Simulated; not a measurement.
Results of a calculation; reference values are marked as such.
Question: Ionisation of the lawrencium ion Lr+, [Rn] 5f14 7s2, to Lr2+, [Rn] 5f14 7s1, under several functionals. Scalar-relativistic Kohn-Sham, spin-polarised, spherical densities, finite nucleus; open shells are filled with parallel spins first (spin-orbit coupling, left out, can overturn this in heavy ions); a radial shooting solver on a logarithmic mesh with Libxc functionals. Known Delta-SCF values: SOGGA 14.400 eV; exchange-only B88 13.743 eV; RPBE 14.454 eV. What does LDA (Slater exchange, Perdew-Wang correlation) give, and what is its highest occupied eigenvalue?

Answer: 14.911 eV by Delta-SCF; the 7s eigenvalue is -11.742 eV. NIST: 14.54 eV (theoretical).

Timing: 12 timed runs behind this took 0.35 to 0.46 s of wall time each (median 0.38 s), on one thread (processor not recorded).
